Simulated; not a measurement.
Results of a calculation; reference values are marked as such.
Species: the lutetium ion Lu18+. Configuration: [Kr] 4d10 4f7. Level of theory: Dirac Kohn-Sham, PBEsol, spin-unpolarised, spherical densities, point nucleus; open shells are shared between the two j in proportion to 2j + 1 (a radial shooting solver on a logarithmic mesh with Libxc functionals).

Normalised radial functions P(r) = r R(r) (large component), r in bohr:

```
   r/bohr * 4p1/2, o 4f7/2 (the largest magnitude, 1.69, reaches the edge; | marks zero, & curves that meet)
 0.001499                             &
  0.00169                             &
 0.001921                             &
 0.002165                             o*
 0.002461                             o*
 0.002797                             o*
 0.003154                             o*
 0.003585                             o*
 0.004042                             o*
 0.004593                             o*
 0.005221                             o *
 0.005886                             o *
  0.00669                             o *
 0.007543                             o  *
 0.008573                             o  *
 0.009744                             o   *
  0.01099                             o   *
  0.01249                             o    *
  0.01408                             o    *
    0.016                             o     *
  0.01819                             o      *
   0.0205                             o       *
   0.0233                             o        *
  0.02628                             o         *
  0.02986                             o         *
  0.03394                             o          *
  0.03827                             o          *
  0.04349                             o          *
  0.04943                             o         *
  0.05574                             o       *
  0.06335                             |o    *
  0.07142                             |o *
  0.08118                            *|o
  0.09226                        *    | o
    0.104                    *        |  o
   0.1182                *            |   o
   0.1333              *              |    o
   0.1515             *               |      o
   0.1722              *              |        o
   0.1942                  *          |          o
   0.2207                        *    |             o
   0.2488                             | *             o
   0.2828                             |         *       o
   0.3214                             |                 * o
   0.3624                             |                     o*
   0.4118                             |                      o   *
   0.4643                             |                     o    *
   0.5278                             |                    o   *
   0.5998                             |                   &
   0.6763                             |               *o
   0.7686                             |          *  o
   0.8667                             |      *   o
    0.985                             |   *   o
    1.119                             | *  o
    1.262                             |* o
    1.435                             * o
    1.617                             *o
    1.838                             &
```

4p1/2: eigenvalue -834.19 eV, 2 radial nodes at r = 0.0788, 0.241 bohr, <r> = 0.472 bohr, 90 % of the charge inside 0.684 bohr. 4f7/2: eigenvalue -430.89 eV, 0 radial nodes, <r> = 0.537 bohr, 90 % of the charge inside 0.834 bohr.

Cost: the run behind this took 0.12 s of wall time on one thread (processor not recorded).
